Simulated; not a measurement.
Stepwise reaction of `CO[SiH2]OC` with hydrogen sulfide, as a gas-phase model of exchange steps in deposition or etching. ΔE in kJ/mol; ΔG adds harmonic PBE0-D4 terms to CCSD(T)/CBS, at 1 bar.

Isolated molecules relaxed with PBE0-D4/def2-TZVP; ΔE leaves out vibrations. CCSD(T)/CBS adds triple-zeta CCSD(T) − MP2 to the extrapolated MP2 energy (def2 sets, frozen cores). This one scheme is used for every species. DFT in def2-TZVPP. B3LYP here is the variant with VWN-RPA as its local correlation; programs differ in this. One conformer a species, not always the lowest.

```
step                                  reaction  PBE-D4  B3LYP-D4  ωB97M-V  CCSD(T)/CBS  ΔG(400 K)
   1  `CO[SiH2]OC` + H₂S → `CO[SiH2]S` + CH₃OH    38.9      53.8     51.8         50.8       51.3
```

Problem. Give the row of step 2, `CO[SiH2]S` + H₂S → `S[SiH2]S` + CH₃OH. (Best estimate.)

Solution. The calculation gave: 
```
step                                reaction  PBE-D4  B3LYP-D4  ωB97M-V  CCSD(T)/CBS  ΔG(400 K)
   2  `CO[SiH2]S` + H₂S → `S[SiH2]S` + CH₃OH    24.8      39.2     38.2         36.5       41.7
```

Problem. By hand: ΔE of the 2 steps together at CCSD(T)/CBS.

Solution. (50.8) + (36.5) = 87.3 kJ/mol, or 43.6 kJ/mol a step.

In ΔE each step is lower than the one before. All are uphill at CCSD(T)/CBS. ΔG lies between 41.7 and 51.3 kJ/mol a step. PBE-D4 differs from CCSD(T)/CBS by -11.9 to -11.7 kJ/mol a step. Isolated molecules leave out the surface, adducts and barriers. Largest T1 diagnostic: 0.011.

Wall times of runs on species here (3 to 13 atoms): PBE-D4/def2-TZVPP single point (5 runs), 0.2 to 3.3 s each on 2 to 4 threads; PBE0-D4/def2-TZVP vibrational analysis (5 runs), 2.9 s to 3.4 min each on 2 to 4 threads, plus one NVIDIA H100 GPU for one of the runs. They ran on AMD EPYC 7R13 or Intel Xeon Platinum 8259CL (where recorded). Some hosts and some GPUs were shared, and the program was a development build.
